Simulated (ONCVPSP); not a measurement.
**Pseudopotential generation for Po (Z = 84): ONCV, PBE, fully relativistic.**

* Element: polonium (Po)
* Generator: ONCVPSP 4.0.1
* Type: optimised norm-conserving Vanderbilt (ONCV)
* Functional: PBE
* Relativity: fully relativistic
* Frozen core: [Xe] 4f14
* Valence charge: 16
* Reference configuration: 5d10 6s2 6p4
* Partial waves: 6s: rc 1.60 bohr, ncon 3, nbas 8, qcut 3.4 1/bohr, 1 projector; 6p: rc 2.50 bohr, ncon 4, nbas 8, qcut 2.8 1/bohr, 2 projectors, debl 3.6 Ha; 5d: rc 1.75 bohr, ncon 4, nbas 9, qcut 8 1/bohr, 2 projectors, debl 2.1 Ha
* Local potential: polynomial inside 1.35 bohr (lpopt 5, dvloc0 6 Ha)
* Core correction: none

Open shells are filled in proportion to 2j + 1.

All-electron outer shells of the reference configuration (PBE, scalar-relativistic, ld1.x):

```tsv
shell	level (eV)	outermost node (bohr)	outermost maximum (bohr)
5s	-171.91	0.43	0.76
5p	-106.19	0.47	0.83
5d	-33.23	0.50	0.99
6s	-16.91	0.96	1.79
6p	-5.62	1.11	2.30
```

Q: Does the generator finish with these settings?

A: Yes, a potential is produced and its reference levels are reproduced.

Q: Estimate the cutoffs (Ha) at which the residual kinetic energy of the hardest occupied pseudo-wave falls to 1 and 0.1 mHa per electron.

A: 26 Ha and 45 Ha.

Q: What does a ghost test show?

A: Ghosts flagged at negative energy: s at -50.9 eV; GHOST(+) flagged for p3/2 at 107.4 eV, p1/2 at 120.9 eV. A true bound ghost makes a file unfit for plane-wave use.

Its largest configuration-test error is -3.7 meV (5d10 6s2 6p2). 2 of 4 tests not solved or not reliable.

Timing: the ONCVPSP run behind this needed 5.5 s of wall time on one thread (processor not recorded).
